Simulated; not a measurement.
Reactions of F2H3InSi, SMILES `[F][In]([F])[SiH3]`.

Program: an electronic-structure code. Geometries: PBE0-D4/def2-TZVP. ΔE: electronic, gas phase. CBS: MP2 limit from def2 TZ/QZ plus the TZ coupled-cluster correction, frozen cores. This one scheme is used for every species, atoms too. DFT in def2-TZVPP. No spin–orbit coupling; open shells (•) take unrestricted orbitals. Spin–orbit coupling would lower the free atoms: a little for F, Si; strongly for In. def2 core potentials past Kr. For Ge, I, In, Se outer-core shells are correlated without core-valence functions, so the limit isn't a true one: a few kJ/mol of doubt a bond, and 10 to 20 or more in all where bonds break to atoms. Scalar relativity is left out up to krypton. Each species was taken in one conformer, which may not be the lowest.

| reaction | PBE0-D4 (kJ/mol) |
| --- | --- |
| `[F][In]([F])[SiH3]` + `CB(O)[SiH2]I` → `[F][In]([F])[I]` + `CB(O)[SiH2][SiH3]` | 3 |
| `[F][In]([F])[SiH3]` → 2 F• + 3 H• + In• + Si• | 1974 |
| `[F][In]([F])[SiH3]` + `N=[C]1[CH2][GeH2]1` → `[SiH3]/N=[C]1/[CH2][GeH2]1` + `[F][InH][F]` | 2 |
| `[F][In]([F])[SiH3]` + H₂ → `[F][InH][SiH3]` + H–F | 43 |
| `[F][In]([F])[SiH3]` + CH₃SH → `C[S][In]([F])[F]` + SiH₄ | -21 |
| `[F][In]([F])[SiH3]` + `O[SiH](F)[SeH]` → `F[SiH]([SeH])O[SiH3]` + `[F][InH][F]` | -39 |

Q: Give the CCSD(T)/CBS values in the same order. (An estimate is asked.)

A: the program gave: 3, 2038, -4, 51, -28, -53 kJ/mol.

Largest T1 diagnostic: 0.017, for `[F][InH][F]`.

Wall-clock times of runs on species here (2 to 14 atoms): PBE0-D4/def2-TZVPP single point (15 runs), 0.05 to 3.2 s each; PBE0-D4/def2-TZVP vibrational analysis (12 runs), 0.15 s to 2.4 min each. They ran on 2 to 4 threads of various AMD EPYC, Arm Neoverse and Intel Xeon processors (where recorded). Some hosts were shared, and the program was a development build.
